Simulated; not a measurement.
Program: an electronic-structure code.

input.yaml

```yaml
crystal:
  periodic: [false, false, false]
  atoms:
    - { symbol: H, position_ang: [0.268526, -0.403297, -2.959578] }
    - { symbol: H, position_ang: [0.368584, -0.50761, -2.193071] }
    - { symbol: Se, position_ang: [-0.073924, 0.591457, 1.520428] }
    - { symbol: H, position_ang: [-1.490739, 0.052907, 1.539441] }
    - { symbol: H, position_ang: [-0.446966, 1.674494, 0.58891] }
basis:
  gaussian: { orbitals: def2-SVP }
hamiltonian:
  xc: pbe
  dispersion: d4
md:
  timestep: 0.25
  n_steps: 25
  ensemble: nvt_nose_hoover
  temperature: 300.0
  initial_velocities: maxwell_boltzmann
  seed: 34205
  masses: [{ species: H, mass: 3.016 }]
  dt: 0.5
scf:
  lower_state_search: "off"
```

Command:

```bash
$ dft run input.yaml --threads 1 --pin off --max-ram 2048MiB --backend cpu --events-out ev --progress --plain --runs-dir out
```

Task: What does the program answer?

Result: The input was rejected before any iteration.

```
Error: YAML parse error: error: line 22 column 3: unknown field `dt`, expected one of timestep, n_steps, ensemble, temperature, temperature_schedule, friction, pressure, stress_2d, fix_cell, beads, quantum_up_to, nose_hoover, initial_velocities, initial_site_velocities, seed, constraints, density_extrapolation, masses
  --> <input>:22:3
   |
20 |   seed: 34205
21 |   masses: [{ species: H, mass: 3.016 }]
22 |   dt: 0.5
   |   ^ unknown field `dt`, expected one of timestep, n_steps, ensemble, temperature, temperature_schedule, friction, pressure, stress_2d, fix_cell, beads, quantum_up_to, nose_hoover, initial_velocities, initial_site_velocities, seed, constraints, density_extrapolation, masses
23 | scf:
24 |   lower_state_search: "off"
```

The PBE-D4/def2-SVP dynamics run behind this (5 atoms in its input) lasted 0.06 s of wall time on one thread of AMD EPYC (Zen 3). The host was shared, and the program was a development build.
